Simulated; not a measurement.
Values are calculated unless marked as measured or tabulated.
Co+, configuration [Ar] 3d8.

Level of theory: scalar-relativistic Kohn-Sham, LDA (Slater exchange, Perdew-Wang correlation), spin-polarised, spherical densities, point nucleus; open shells are filled with parallel spins first (a radial shooting solver on a logarithmic mesh with Libxc functionals).

Energy parts (hartree):
part                       energy
total                 -1390.56282
kinetic                1407.87409
electron-nucleus      -3330.40827
Hartree                 588.96839
exchange-correlation    -56.99703

Orbitals (lengths in bohr, moments of r in powers of bohr):
| orbital | occ. | eigenvalue (hartree) | <r^2> |
|---|---|---|---|
| 1s up | 1 | -278.5588 | 0.004260 |
| 1s down | 1 | -278.5585 | 0.004260 |
| 2s up | 1 | -33.07308 | 0.07742 |
| 2s down | 1 | -33.03588 | 0.07732 |
| 2p up | 3 | -28.38127 | 0.06235 |
| 2p down | 3 | -28.35260 | 0.06224 |
| 3s up | 1 | -3.89733 | 0.7019 |
| 3s down | 1 | -3.82355 | 0.7047 |
| 3p up | 3 | -2.56629 | 0.8032 |
| 3p down | 3 | -2.49445 | 0.8091 |
| 3d up | 5 | -0.48916 | 1.704 |
| 3d down | 3 | -0.42709 | 1.880 |

The highest occupied level is 3d down at -11.622 eV. The density falls to 0.001 e/bohr^3 at r = 3.43 bohr. For comparison, the ionisation energy in NIST's Atomic Spectra Database is 17.084 eV (measured). In exact Kohn-Sham theory the highest level is minus the ionisation energy, but local and semilocal functionals leave it too shallow, through self-interaction and a potential that decays too fast; potentials with the right tail come closer. Summed over all electrons, <r^2> = 20.94 bohr^2, which gives a Langevin (diamagnetic) susceptibility term of -16.6 x 10^-6 cm^3/mol.

The run behind this took 0.15 s of wall time on one thread (processor not recorded).
